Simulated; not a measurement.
Reactions of `N=CCCl`.

Program: an electronic-structure code. Geometries: PBE0-D4/def2-TZVP. ΔE: electronic, gas phase. CCSD(T)/CBS is the MP2 limit (def2-TZVPP, def2-QZVPP) plus CCSD(T) − MP2 in def2-TZVPP, frozen cores. This one scheme is used for every species, atoms too. DFT in def2-TZVPP. B3LYP here is the variant with VWN-RPA as its local correlation; programs differ in this. Open shells (•) are unrestricted, without spin–orbit coupling. Spin–orbit coupling would lower the free atoms: a little for C, Cl. Elements past krypton have def2 core potentials. Bonds to Te are less sure, by a few kJ/mol each and by 10 to 20 or more in all where they break to atoms, as the def2 sets lack core-valence functions. Each species was taken in one conformer, which may not be the lowest.

| reaction | B3LYP-D4 (kJ/mol) | CCSD/CBS(def2) (kJ/mol) |
| --- | --- | --- |
| `N=CCCl` + H₂O → `N=CO` + `CCl` | -24 | -11 |
| `N=CCCl` + `N[SiH2]F` → `N[SiH](F)CCl` + `C=N` | -13 | -14 |
| `N=CCCl` + H₂S → `N=CCS` + HCl | -10 | -12 |
| `N=CCCl` + H₂ → `CC=N` + HCl | -84 | -90 |
| `N=CCCl` + `[SiH3][TeH]` → `N=C[Te][SiH3]` + `CCl` | -2 | 7 |
| `N=CCCl` → `C=C(N)Cl` | -7 | -1 |
| `N=CCCl` + acetylene → `C#CCCl` + `C=N` | 10 | 14 |
| `N=CCCl` → `[CH2]` (triplet) + `N=CCl` | 421 | 423 |
| `N=CCCl` → 2 C• + Cl• + 4 H• + N• | 3005 | 2937 |
| `N=CCCl` → `C/N=C/Cl` | 7 | 17 |

Problem. Give the CCSD(T)/CBS values in the same order. (Estimate.)

Solution. Computed: -10, -13, -12, -84, 2, -1, 15, 433, 2995, 16 kJ/mol.

Largest T1 diagnostic: 0.014, for `N=CO`.

Wall times of runs on species here (2 to 10 atoms): PBE0-D4/def2-TZVPP single point (20 runs), 0.05 to 3.1 s each on 2 to 4 threads; PBE0-D4/def2-TZVP vibrational analysis (18 runs), 0.15 s to 2 min each on 2 threads. They ran on various AMD EPYC, Arm Neoverse and Intel Xeon processors (where recorded). Some hosts were shared, and the program was a development build.
